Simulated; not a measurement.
```yaml
crystal:
  periodic: [false, false, false]
  atoms:
    - {symbol: C, position_ang: [-1.411210, 0.001118, 0.060601]}
    - {symbol: Si, position_ang: [0.289494, -0.163353, -0.143195]}
    - {symbol: O, position_ang: [1.425578, -0.263401, 1.262327]}
    - {symbol: F, position_ang: [0.849330, -1.334987, -1.167573]}
    - {symbol: S, position_ang: [0.798456, 1.716827, -0.956627]}
    - {symbol: H, position_ang: [-2.056569, 0.072715, -0.853822]}
    - {symbol: H, position_ang: [-1.658090, 0.596943, 0.885610]}
    - {symbol: H, position_ang: [-1.689405, -1.075349, 0.645243]}
    - {symbol: H, position_ang: [1.479351, -1.234191, 1.520976]}
    - {symbol: H, position_ang: [2.268344, 1.791107, -0.710218]}
basis:
  gaussian: {orbitals: STO-3G, fitting: {mean_field: def2-universal-jkfit}}
magnetization: {spin_polarized: true, initial_magnetization: 10}
hamiltonian: {xc: {name: wB97X-V}}
output: {forces: true}
```

```sh
$ dft run in.yaml --threads 4 --pin off --events-out ev --progress --plain --max-ram 10444MiB
```

Output, abridged:

```
Functional definition: wB97X-V
575 factors; integrals over basis functions are off by at most 8.7e-3 eV
575 factors; integrals over basis functions are off by at most 3.1e-7 eV
mean field evaluation 1: about -24236.8560 eV, gradient 3.4e1 eV
mean field evaluation 2: about -24231.1744 eV, gradient 3.9e1 eV
mean field evaluation 4: about -24250.4329 eV, gradient 7.2e0 eV
mean field evaluation 8: about -24251.7359 eV, gradient 5.7e-1 eV
mean field evaluation 16: about -24251.7759 eV, gradient 3.8e-2 eV
mean field evaluation 32: about -24251.7766 eV, gradient 2.7e-5 eV
mean field -24251.77662880 eV, -891.2363526639 hartree, gradient 3.2e-7 eV, S^2 30.001428; 6 other end points of the search recorded, 0 dependent functions left out
reference -24251.77662864 eV, -891.2363526579 hartree; 34, 24 occupied and 4, 14 virtual orbitals, 575 factors
Total energy: -24251.77662864 eV, -891.2363526579 hartree
Atom 0 at    -1.411210     0.001118     0.060601 Å, force    -3.477011    -4.452136     1.203795 eV/Å
Atom 1 at     0.289494    -0.163353    -0.143195 Å, force   -12.276885    -0.608153     3.527250 eV/Å
Atom 2 at     1.425578    -0.263401     1.262327 Å, force     7.086685    23.785450     2.370004 eV/Å
Atom 3 at     0.849330    -1.334987    -1.167573 Å, force     6.505791   -11.649880    -9.549340 eV/Å
Atom 4 at     0.798456     1.716827    -0.956627 Å, force    -6.850094    12.106850    -7.042953 eV/Å
Atom 5 at    -2.056569     0.072715    -0.853822 Å, force    -0.532350     0.548839     0.514305 eV/Å
Atom 6 at    -1.658090     0.596943     0.885610 Å, force    -1.999455     2.744245     1.501375 eV/Å
Atom 7 at    -1.689405    -1.075349     0.645243 Å, force    -0.565366     2.110981    -1.812089 eV/Å
Atom 8 at     1.479351    -1.234191     1.520976 Å, force     1.951373   -25.447194     7.637152 eV/Å
Atom 9 at     2.268344     1.791107    -0.710218 Å, force    10.157311     0.860998     1.650501 eV/Å
Dipole moment:     0.078978     0.216466    -0.406386 e Å
```

Task: What is wrong with this run?

Result: The spin is set far too high for this molecule. The run converged. The result belongs to that input, not to the molecule as meant.
